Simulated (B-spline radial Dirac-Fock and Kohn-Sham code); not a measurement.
**2p3/2 emission of Bh⁶⁺**

System: Bh⁶⁺ in the configuration 1s2 2s2 2p6 3s2 3p6 3d10 4s2 4p6 4d10 4f14 5s2 5p6 5d10 5f14 6s2 6p6 6d1 (predicted ground configuration).

The run's input, task.json:

```json
{"items": [{
  "Z": 107,
  "q": 6,
  "cfg": [[1, 0, 2], [2, 0, 2], [2, 1, 6], [3, 0, 2], [3, 1, 6], [3, 2, 10], [4, 0, 2], [4, 1, 6], [4, 2, 10], [4, 3, 14], [5, 0, 2], [5, 1, 6], [5, 2, 10], [5, 3, 14], [6, 0, 2], [6, 1, 6], [6, 2, 1]],
  "A": 270,
  "rrms": 5.9733,
  "do": ["binding", "quiet", "decay"],
  "holes": ["K", "L1", "L2", "L3", "M1", "M2", "M3", "M4", "M5", "N1", "N2", "N3", "N4", "N5", "N6", "N7"]
}]}
```

Command: `python xray_run.py task.json out`

Level of theory: independent-particle rates on relativistic LDA orbitals of the hole state (multipoles up to L = 3, Coulomb Auger matrix elements, transition energies from Dirac-Fock); a radial finite-basis atomic code.

```
        line  multipole  energy (eV)  rate (s⁻¹)  share (%)
  Lℓ (L3-M1)         E1      15442.6    6.16e+14       5.61
       L3-M2         E2      15926.5    8.31e+12     0.0758
       L3-M3         E2      17922.1    7.92e+12     0.0723
 Lα2 (L3-M4)         E1      18657.1    8.08e+14       7.37
 Lα1 (L3-M5)         E1      19014.0    7.08e+15       64.5
 Lβ6 (L3-N1)         E1      21913.2    1.60e+14       1.46
       L3-N3         E2      22705.3    2.29e+12     0.0209
Lβ15 (L3-N4)         E1      23061.1    1.72e+14       1.56
 Lβ2 (L3-N5)         E1      23156.2    1.61e+15       14.7
       L3-N6         E2      23625.2    3.79e+12     0.0346
       L3-N7         E2      23651.9    2.05e+13      0.187
 Lβ7 (L3-O1)         E1      23819.5    4.58e+13      0.418
       L3-O4         E1      24219.4    3.95e+13      0.360
 Lβ5 (L3-O5)         E1      24241.8    3.72e+14       3.39
       L3-P1         E1      24351.0    1.05e+13     0.0954
       L3-O7         E2      24418.1    3.91e+12     0.0357
       L3-P5         E1      24460.3    5.36e+12     0.0489
```

The listed lines hold 100.0 % of the radiative rate. The radiative width is 7.22 eV in the length form and 7.33 eV in the velocity form; the two differ because the transition energies are not eigenvalue differences of the potential that gave the orbitals.

Values without a named source are computed, but for edge energies of neutral atoms, which are taken from tables.
